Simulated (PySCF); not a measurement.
# WCpCl(CO)3: computed shieldings and shifts

WCpCl(CO)3, C8H5ClO3W, point group C1.

Geometry (Å), atoms numbered from 1 in this order:
```xyz
18

W     0.1048    0.0848   -0.6147
C    -0.8364    0.5372    1.4360
C     0.5258    0.9488    1.5551
C     1.3330   -0.2097    1.4356
C     0.4995   -1.3393    1.2302
C    -0.8532   -0.8815    1.2384
H    -1.7083    1.1817    1.5355
H     0.8823    1.9637    1.7220
H     2.4217   -0.2207    1.4189
H     0.8343   -2.3685    1.1135
H    -1.7399   -1.5086    1.1607
Cl    2.4330    0.1292   -1.4940
C     0.1848    1.8460   -1.5938
O     0.2377    2.8727   -2.0963
C    -1.7437    0.2258   -1.3577
O    -2.8085    0.2975   -1.7853
C     0.0913   -1.3457   -2.0305
O     0.0855   -2.1965   -2.7959
```

GIAO calculations in PySCF on the PBE0-D3(BJ)/def2-SVP structure: isolated species, scalar relativity only through the core potential, equivalent atoms averaged; basis pcSseg-1 (def2-TZVP on W).

Task: Give the isotropic shieldings (ppm) with KT2, PBE0.

Result: 
```tsv
atoms	environment	KT2	PBE0
Cl12	chlorine bonded to W	1443	1494
O16	oxygen bonded to C	-170.0	-197.6
O14/O18	oxygen bonded to C	-121.0	-144.5
C15	carbon bonded to O, W	-54.5	-78.1
C13/C17	carbon bonded to O, W	-32.7	-54.9
C2/C3/C4/C5/C6	carbon bonded to 2 C, W, H	91.1	85.2
H7/H8/H9/H10/H11	hydrogen on a carbon bonded to 2 C, W	25.94	25.92
HOMO–LUMO gap (eV)	–	2.35	4.14
```

Task: And the chemical shifts, against references computed in the same way?

Result: 
```json
{"atoms": "Cl12", "nucleus, reference": "35Cl, HCl", "KT2": "-501", "PBE0": "-551"}
{"atoms": "O16", "nucleus, reference": "17O, H2O", "KT2": "500.6", "PBE0": "532.2"}
{"atoms": "O14/O18", "nucleus, reference": "17O, H2O", "KT2": "451.6", "PBE0": "479.0"}
{"atoms": "C15", "nucleus, reference": "13C, TMS", "KT2": "237.7", "PBE0": "262.5"}
{"atoms": "C13/C17", "nucleus, reference": "13C, TMS", "KT2": "215.9", "PBE0": "239.3"}
{"atoms": "C2/C3/C4/C5/C6", "nucleus, reference": "13C, TMS", "KT2": "92.1", "PBE0": "99.2"}
{"atoms": "H7/H8/H9/H10/H11", "nucleus, reference": "1H, TMS", "KT2": "5.24", "PBE0": "5.34"}
```

Task: Which part of the shielding of Cl12 depends on the functional?

Result: Diamagnetic: KT2 1149, PBE0 1147 ppm; paramagnetic: KT2 295, PBE0 348 ppm. The diamagnetic part, set mainly by inner electrons, hardly moves; the paramagnetic part goes with low-lying magnetically allowed excitations and carries the spread.

W is described by an effective core potential, so it has no shielding of its own here; spin–orbit effects on the atoms bonded to it, which can be large, are absent, and the values of these neighbours are rough. The averaged C atoms aren't alike in the static structure (σ from 60 to 103 ppm); the average presumes fast exchange among these sites. Unscaled 17O shifts of doubly bonded oxygen tend to come out too high, by tens of ppm or more. Experimental scales use liquid or dissolved standards, which lie at an offset from isolated H2O (liquid H2O: subtract about 36 ppm).

Wall times with 18 atoms in the input: KT2/pcSseg-1 W:def2-TZVP NMR shielding, 49 s; PBE0/pcSseg-1 W:def2-TZVP NMR shielding, 54 s. They ran on 2 threads of AMD EPYC 9R45. The times give a sense of scale, and aren't a controlled comparison. The hosts were shared with other jobs, which can slow a run.
